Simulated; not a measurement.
Neutral oganesson, [Rn] 5f14 6d10 7s2 7p6. Method: non-relativistic Kohn-Sham, PBE, spin-polarised, spherical densities, point nucleus; computed with a radial shooting solver on a logarithmic mesh with Libxc functionals. Every spin shell is full or empty, so the densities are truly spherical. Functionals are evaluated on that one density, not self-consistently. Rank these orbital-free kinetic functionals by their error against the exact value of the orbitals, and give that value: Thomas-Fermi, TF + vW, TF + vW/9, TF + vW/5, LC94, APBEK, revAPBEK, Perdew 92, Thakkar, Pearson, LKT, PG1, DePristo-Kress, Ernzerhof.

Answer. Exact: 46322.7 hartree. From best to worst, with 100 (|E| - |E exact|)/|E exact| (equal figures are ties): LC94 +0.03, APBEK +0.04, revAPBEK +0.15, DePristo-Kress -0.21, Ernzerhof -0.46, Perdew 92 -0.62, TF + vW/9 -0.63, Pearson -0.74, Thakkar -0.89, TF + vW/5 +2.13, Thomas-Fermi -4.08, PG1 +10.68, LKT +13.75, TF + vW +26.98.

Time and hardware: the run behind this took 0.56 s (wall time) on one thread (processor not recorded).
